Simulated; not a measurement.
Reaction (substitution at a C–O bond): `OC(Cl)[O][SbH2]` + CH₃OH → `COC(O)Cl` + `[OH][SbH2]`

Program: an electronic-structure code. Geometries: PBE0-D4/def2-TZVP. ΔE: electronic, gas phase. CCSD(T)/CBS is the MP2 limit (def2-TZVPP, def2-QZVPP) plus CCSD(T) − MP2 in def2-TZVPP, frozen cores. This one scheme is used for every species. DFT in def2-TZVPP. Elements past krypton have def2 core potentials. For Sb outer-core shells are correlated without core-valence functions, which leaves a few kJ/mol of doubt a bond. One conformer a species, not always the lowest.

```csv
level,ΔE (kcal/mol)
PBE0-D4,-0.4
BHLYP-D4,0.0
ωB97X-V,-0.9
PBE,-0.8
```

Problem. What does CCSD(T)/CBS give? (An estimate is asked.)

Solution. The calculation gave: -0.5 kcal/mol. The listed levels differ from it by 0.1, 0.5, -0.4, -0.3 kcal/mol.

Largest T1 diagnostic among the species: 0.014.

Leaving LDA and LC-ωPBE aside and taking each functional with its dispersion term where it has one, the values, not all of them listed here, spread over 1.4 kcal/mol, from ωB97X-V to BLYP-D4. The D4 term adds +1.1 kcal/mol with B3LYP and +0.6 kcal/mol with PBE0; it sums over pairs of atoms, weighted by their polarisabilities, and B3LYP, whose exchange is more repulsive, gets the larger term.

CCSD(T)/CBS has its own doubt, a few kJ/mol and more with outer-core shells, so smaller differences from it don't rank the levels.

B3LYP here is the variant with VWN-RPA as its local correlation; programs differ in this.

Wall-clock times of runs on species here (5 to 10 atoms): BLYP-D4/def2-TZVPP single point (4 runs), 1 to 2.3 s each on 2 to 4 threads; LC-wPBE/def2-TZVPP single point (3 runs), 1.2 to 2.8 s each on 2 to 4 threads; MP2/def2-QZVPP single point (3 runs), 4.6 to 21 s each on 2 to 4 threads; CCSD(T)/def2-QZVPP single point, 87 s on 2 threads. They ran on Arm Neoverse V1 or Arm Neoverse V2 (where recorded). Some hosts were shared, and the program was a development build.
